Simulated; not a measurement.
A set of 12 reactions (ligand exchange), with CCSD(T)/CBS values in kJ/mol:

```json
{"reaction": "`[OH][Ga]([Cl])[Br]` + HBr → `[OH][Ga]([Br])[Br]` + HCl", "ΔE": "-12.7"}
{"reaction": "`[SiH3][SiH2][SiH3]` + `CBO` → `CBO[SiH2][SiH3]` + SiH₄", "ΔE": "-64.0"}
{"reaction": "`BN=C=N` + `C=C(N)O` → `BOC(=C)N` + `N=C=N`", "ΔE": "-11.2"}
{"reaction": "`OCN[SiH2]F` + NH₃ → `N[SiH2]NCO` + H–F", "ΔE": "93.3"}
{"reaction": "`C[O][In]([CH3])[SH]` + NH₃ → `C[O][In]([NH2])[SH]` + CH₄", "ΔE": "-22.8"}
{"reaction": "`O/C(S)=[CH]\\[GeH3]` + `C1=CN1` → `[GeH3][N]1C=C1` + `C=C(O)S`", "ΔE": "11.4"}
{"reaction": "`BBC=C` + HBr → `C=CBBr` + BH₃", "ΔE": "-100.9"}
{"reaction": "`O[SiH]([SiH3])S` + `BN` → `BN[SiH]([SiH3])S` + H₂O", "ΔE": "38.7"}
{"reaction": "`O=C[SiH](O)CO` + H₂S → `O=C[SiH](O)S` + CH₃OH", "ΔE": "-77.8"}
{"reaction": "`BC[SiH2]S[SiH3]` + H–F → `F[SiH2]S[SiH3]` + `BC`", "ΔE": "-116.4"}
{"reaction": "`BN([SiH3])[SiH2]Cl` + `[OH][GaH][Br]` → `[SiH3][O][GaH][Br]` + `BN[SiH2]Cl`", "ΔE": "-57.2"}
{"reaction": "`C[Si](O)(F)F` + H–F → `O[Si](F)(F)F` + CH₄", "ΔE": "-138.3"}
```

Computed with an electronic-structure code on PBE0-D4/def2-TZVP structures; ΔE is electronic, products minus reactants. CCSD(T)/CBS adds triple-zeta CCSD(T) − MP2 to the extrapolated MP2 energy (def2 sets, frozen cores). This one scheme is used for every species. DFT in def2-TZVPP. B3LYP here is the variant with VWN-RPA as its local correlation; programs differ in this. Elements past krypton have def2 core potentials. For Br, Ga, Ge, In outer-core shells are correlated without core-valence functions, which leaves a few kJ/mol of doubt a bond. Scalar relativity is left out up to krypton. Each species was taken in one conformer, which may not be the lowest.

Problem. Give the mean, mean absolute and largest difference (level minus CCSD(T)/CBS, kJ/mol) for: B3LYP-D4, ωB97X-V, ωB97M-V, B2PLYP, PBE, B3LYP, HF/def2-TZVPP, MP2/def2-TZVPP, CCSD/def2-TZVPP, CCSD(T)/def2-TZVPP, MP2/def2-QZVPP, SCS-MP2/def2-QZVPP, MP2/CBS(def2), CCSD/CBS(def2). (Estimate.)

Solution. Computed: 
```
             level  mean  mean absolute  largest
          B3LYP-D4   0.6            3.9     -8.4
           ωB97X-V   1.7            3.3     -8.1
           ωB97M-V   1.7            2.8      5.7
            B2PLYP  -1.1            5.4    -18.5
               PBE   6.5            6.8     26.0
             B3LYP  -0.1            8.3    -28.0
     HF/def2-TZVPP  -7.5           14.7    -47.4
    MP2/def2-TZVPP  -0.9            2.9    -11.5
   CCSD/def2-TZVPP  -0.3            3.0     -7.5
CCSD(T)/def2-TZVPP   0.4            1.4      3.1
    MP2/def2-QZVPP  -1.3            2.9    -10.8
SCS-MP2/def2-QZVPP  -2.9            4.5    -11.1
     MP2/CBS(def2)  -1.3            3.2    -10.9
    CCSD/CBS(def2)  -0.7            1.9     -7.1
```

The largest T1 diagnostic in the set is 0.017, for `N=C=N` (customary mark 0.02).

CCSD(T)/CBS is a level of theory with its own doubt, and the functionals carry their triple-zeta basis error, so these figures describe this set and don't rank the functionals.

Wall times of runs on species here (2 to 14 atoms): PBE0-D4/def2-TZVPP single point (43 runs), 0.15 to 9.5 s each on 2 to 4 threads, plus one NVIDIA H100 GPU for one of the runs; B97M-V/def2-TZVPP single point (37 runs), 0.45 to 32 s each on 2 to 4 threads, plus one NVIDIA H100 GPU for one of the runs; wB97M-V/def2-TZVPP single point (43 runs), 0.55 to 27 s each on 2 to 4 threads, plus one NVIDIA H100 GPU for one of the runs; CCSD(T)/def2-QZVPP single point (14 runs), 0.75 to 87 s each on 2 to 4 threads, plus one NVIDIA H100 GPU for 2 of the runs; PBE0-D4/def2-TZVP relaxation (43 runs), 0.6 s to 4 min each on 2 to 4 threads, plus one NVIDIA H100 GPU for one of the runs; PBE0-D4/def2-TZVP vibrational analysis (37 runs), 0.8 s to 8.5 min each on 2 to 4 threads, plus one NVIDIA H100 GPU for one of the runs. They ran on various AMD EPYC, Arm Neoverse and Intel Xeon processors (where recorded). Some hosts and some GPUs were shared, and the program was a development build.
